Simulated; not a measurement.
Species: La V. Configuration: [Kr] 4d10 5s2 5p5. Calculated with a radial shooting solver on a logarithmic mesh with Libxc functionals: scalar-relativistic Kohn-Sham, AM05, spin-unpolarised, spherical densities, finite nucleus; Fermi nuclear charge, rms radius 4.855 fm.

Unscreened Slater integrals over Kohn-Sham orbitals (hartree). Empty in this configuration: 4f.

| integral | value |
|---|---|
| F0(5p,5p) | 0.52750 |
| F2(5p,5p) | 0.28727 |
| F0(5p,5s) | 0.55683 |
| G1(5p,5s) | 0.37698 |
| F0(5p,4d) | 0.65252 |
| F2(5p,4d) | 0.19565 |
| G1(5p,4d) | 0.057368 |
| G3(5p,4d) | 0.055922 |
| F0(5p,4p) | 0.66096 |
| F2(5p,4p) | 0.17844 |
| G0(5p,4p) | 0.035855 |
| G2(5p,4p) | 0.046516 |
| F0(5p,4f) | 0.61430 |
| F2(5p,4f) | 0.23713 |
| G2(5p,4f) | 0.13645 |
| G4(5p,4f) | 0.10466 |
| F0(5s,5s) | 0.59370 |
| F0(5s,4d) | 0.72098 |
| G2(5s,4d) | 0.083414 |
| F0(5s,4p) | 0.73181 |
| G1(5s,4p) | 0.057119 |
| F0(5s,4f) | 0.67092 |
| G3(5s,4f) | 0.14945 |
| F0(4d,4d) | 1.1760 |
| F2(4d,4d) | 0.59881 |
| F4(4d,4d) | 0.40035 |
| F0(4d,4p) | 1.2313 |
| F2(4d,4p) | 0.63136 |
| G1(4d,4p) | 0.80336 |
| G3(4d,4p) | 0.50176 |
| F0(4d,4f) | 0.99158 |
| F2(4d,4f) | 0.46869 |
| F4(4d,4f) | 0.29736 |
| G1(4d,4f) | 0.55517 |
| G3(4d,4f) | 0.34493 |
| G5(4d,4f) | 0.24289 |
| F0(4p,4p) | 1.2962 |
| F2(4p,4p) | 0.68047 |
| F0(4p,4f) | 1.0283 |
| F2(4p,4f) | 0.48135 |
| G2(4p,4f) | 0.41380 |
| G4(4p,4f) | 0.28305 |
| F0(4f,4f) | 0.86675 |
| F2(4f,4f) | 0.40884 |
| F4(4f,4f) | 0.25574 |
| F6(4f,4f) | 0.18374 |

Derived for the open shells (J is the average intra-shell exchange parameter used in DFT+U). 5p: J = F2/5 = 0.05745 hartree.

Cost: the run behind this needed 0.13 s on one thread (processor not recorded).
